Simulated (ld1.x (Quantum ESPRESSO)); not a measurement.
# astatine (At) PAW: all-electron and pseudo phase curves

```json
{
 "Element": "astatine",
 "Generator": "ld1.x (Quantum ESPRESSO) 7.5",
 "Type": "PAW",
 "Functional": "PBEsol",
 "Relativity": "scalar-relativistic",
 "Frozen core": "[Xe] 4f14 5d10",
 "Valence charge": "7",
 "Reference configuration": "6s1 6p6",
 "Partial waves": "6s (bound): rcut 1.25, rcutus 1.65 bohr; 6s channel at -0.9 Ry: rcut 1.25, rcutus 1.65 bohr; 6p (bound): rcut 2.15, rcutus 2.30 bohr; 6p channel at 0.8 Ry: rcut 2.15, rcutus 2.30 bohr",
 "Local potential": "all-electron potential smoothed inside 1.65 bohr (lloc = -2)",
 "Core correction": "Bessel-smoothed model core inside 1.35 bohr",
 "Augmentation charge": "PSQ, inside the norm-conserving radii"
}
```

The phase is arctan(r·u′/u) with u = r·R(r), unwrapped; energies in Ry, scanned from -3 to 5 Ry. A pole is an energy at which the radial function vanishes at the test radius. The pseudo phase is shifted by a multiple of π to meet the all-electron one at the reference energy, and phase errors are pseudo minus all-electron; the curves can meet again beyond the range given. Levels narrower than the energy grid can be missing from the lists of poles.

**Question.** For each channel, where are the poles, and over which energies does the pseudopotential scatter like the atom?

**Answer.**

| channel | radius (bohr) | reference energy (Ry) | poles, all-electron | poles, pseudo | unbroken range about the reference energy with phases within 0.05 rad | phase error 1 Ry above the reference energy (rad) |
| --- | --- | --- | --- | --- | --- | --- |
| s | 2.49 | -1.50 | -0.43 | -0.43 | the whole range | +0.000 |
| p | 2.49 | -0.54 | 1.55 | 1.55 | below 4.5 | +0.000 |

Note: ghost states, extra bound levels that the all-electron valence spectrum of the same l lacks: s at -19.5 eV, d at -7.4 eV. A true bound ghost makes a file unfit for plane-wave use.

Phases in the s channel:

```tsv
E (Ry)	all-electron	pseudo
-3.00	1.157	1.157
-2.76	1.086	1.086
-2.52	0.970	0.970
-2.28	0.755	0.755
-2.04	0.298	0.298
-1.80	-0.464	-0.464
-1.56	-1.009	-1.009
-1.32	-1.267	-1.267
-1.08	-1.401	-1.401
-0.84	-1.484	-1.483
-0.60	-1.540	-1.540
-0.36	-1.581	-1.581
-0.12	-1.615	-1.615
0.12	-1.644	-1.644
0.36	-1.669	-1.669
0.60	-1.694	-1.693
0.84	-1.717	-1.717
1.08	-1.741	-1.741
1.32	-1.767	-1.766
1.56	-1.795	-1.794
1.80	-1.826	-1.825
2.04	-1.864	-1.862
2.28	-1.909	-1.907
2.52	-1.967	-1.964
2.76	-2.044	-2.039
3.00	-2.152	-2.145
3.24	-2.313	-2.300
3.48	-2.561	-2.539
3.72	-2.933	-2.898
3.96	-3.382	-3.344
4.20	-3.767	-3.736
4.44	-4.027	-4.006
4.68	-4.194	-4.179
4.92	-4.306	-4.295
```

Cost: the run behind this needed 1.4 s of wall time on one thread (processor not recorded).
